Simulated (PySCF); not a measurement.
Computed XPS line lists of a few unrelated compounds.

Method used: PySCF 2.14.0, delta-SCF UKS SCAN, pcX-2 on the ionised atom, pcseg-1 elsewhere, spin-free X2C. Geometries: PBE0-D3(BJ)/def2-SVP; isolated species, one conformer each.

Line lists (1s up to Mg, 2p3/2 beyond, nothing for Al, Ga or Ge; areas count atoms within a level, one atom standing for each set equivalent by bonding):
1. C 1s: 293.80 eV; N 1s: 404.51 (area 1), 405.30 (area 1) eV; O 1s: 537.18 eV
2. C 1s: 289.34 (area 1), 289.54 (area 1), 290.35 (area 1), 291.30 (area 1) eV; N 1s: 403.59 eV; Si 2p3/2: 106.66 eV
3. C 1s: 288.84 (area 1), 293.16 (area 1), 293.35 (area 1) eV; N 1s: 406.24 eV; Si 2p3/2: 105.95 eV

Structures:
A. `CC#[N+][GaH2-][CH2][SiH3]`
B. `O=C[NH][GeH2][NH2]`
C. `[SiH3]N([C@H]1[CH2][AlH][CH2]C1)[SiH3]`

Task: Which list belongs to which compound?

Result: 
- 1 = B: no other candidate has this set of levels. C 1s: 293.80 amide carbonyl carbon; N 1s: 404.51 nitrogen bonded to Ge and 2 H, 405.30 amide nitrogen; O 1s: 537.18 amide oxygen.
- 2 = C: no other candidate has these counts of sites. C 1s: 289.34 ring CH2 carbon, 289.54 ring CH2 carbon, 290.35 ring CH2 carbon, 291.30 sp3 carbon bound to nitrogen; N 1s: 403.59 nitrogen bridging silicon atoms; Si 2p3/2: 106.66 SiH3 silicon (×2).
- 3 = A: no other candidate has these counts of sites. C 1s: 288.84 sp3 carbon bound to silicon, 293.16 triply bonded carbon, 293.35 methyl carbon; N 1s: 406.24 nitrogen bonded to C and Ga; Si 2p3/2: 105.95 SiH3 silicon.

2p3/2 and 2p1/2 are the ΔSCF energy of one spin-free 2p hole plus the eigenvalues of a spin–orbit and ligand-field matrix of the shell. 1 of these hole states is spin-contaminated (⟨S²⟩ 0.91, against 0.75; counted from 0.85) and less certain.

Time and hardware: 3 timed runs behind this (inputs of 11 to 22 atoms) took 42 s to 8.1 min of wall time each, on one thread of Arm Neoverse N1 or Intel Xeon at 2.5 GHz. The hosts were shared with other jobs, which can slow a run.
